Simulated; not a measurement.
Consider the silylene formation by 1,1-elimination: `B[Si](C)(C)C` → `BC` + `C[Si]C`.

Isolated molecules relaxed with PBE0-D4/def2-TZVP; ΔE leaves out vibrations. CCSD(T)/CBS is the MP2 limit (def2-TZVPP, def2-QZVPP) plus CCSD(T) − MP2 in def2-TZVPP, frozen cores. This one scheme is used for every species. DFT in def2-TZVPP.

(1) Is it downhill or uphill in electronic energy at CCSD(T)/CBS, and by how much? (An estimate is asked.)

(2) What do these levels give: LDA (SPW92), r2SCAN0-D4, BHLYP-D4, ωB97X-V, B2PLYP, r2SCAN? (Estimate.)

Largest T1 diagnostic among the species: 0.012.

Results:

(1) The program gave: Uphill: ΔE = +197.0 kJ/mol.

(2) The program gave: LDA (SPW92) 211.9, r2SCAN0-D4 212.8, BHLYP-D4 199.0, ωB97X-V 205.9, B2PLYP 184.4, r2SCAN 206.1 kJ/mol.

Leaving LDA and LC-ωPBE aside and taking each functional with its dispersion term where it has one, the values, not all of them listed here, spread over 35.3 kJ/mol, from BLYP-D4 to r2SCAN0-D4. LDA lies +26.9 kJ/mol from PBE without D4. In def2-TZVPP, CCSD(T) changes the Hartree–Fock value by +18.2 kJ/mol (the triples alone add +3.1 kJ/mol) and MP2 changes it by +30.4 kJ/mol.

Wall times of runs on species here (7 to 16 atoms): BHLYP-D4/def2-TZVPP single point (3 runs), 1.4 to 4.9 s each; PBE0-D4/def2-TZVP vibrational analysis (3 runs), 38 s to 4.7 min each. They ran on 2 to 4 threads of Arm Neoverse V1 (where recorded). Some hosts were shared, so the times are rough. The program was a development build.
